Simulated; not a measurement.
Results of a calculation; reference values are marked as such.
Question: Ionisation of neutral radon, [Rn], to [Hg] 6p5 as the strength of local exchange is varied. Level of theory: Dirac Kohn-Sham, Slater X-alpha exchange (alpha = 2/3 is LDA exchange), no correlation, spin-unpolarised, spherical densities, finite nucleus; Fermi nuclear charge, rms radius 5.6915 fm (a radial shooting solver on a logarithmic mesh with Libxc functionals).

| alpha | E(Rn) (hartree) | exchange (hartree) | IE (eV) | -e of the level emptied (eV) | <r> of it (bohr) |
|---|---|---|---|---|---|
| 0.575 | -23535.3247 | -346.5095 | 8.777 | 5.018 (6p3/2) | 2.697 |
| 0.607 | -23554.6168 | -366.0993 | 9.086 | 5.292 (6p3/2) | 2.673 |
| 0.667 | -23590.8328 | -402.9167 | 9.678 | 5.819 (6p3/2) | 2.631 |
| 0.876 | -23717.4275 | -532.0459 | 11.868 | 7.802 (6p3/2) | 2.499 |
| 1.04 | -23817.2454 | -634.3306 | 13.719 | 9.508 (6p3/2) | 2.408 |
| ? | -23747.2069 | -562.5184 | 12.409 | 8.298 (6p3/2) | 2.470 |

Which alpha was used in the last row?

Answer: alpha = 0.925. NIST Atomic Spectra Database: 10.749 eV (measured). The Delta-SCF value meets it near alpha = 0.77. Spin polarisation and multiplet splitting are left out, so open shells lie too high by an amount that depends on their filling.

Beside tabulated values, note that spin-unpolarised runs miss the spin-polarisation part of the exchange energy of open shells.

Time and hardware: 12 timed runs behind this took 0.14 to 0.16 s of wall time each (median 0.15 s), on one thread (processor not recorded).
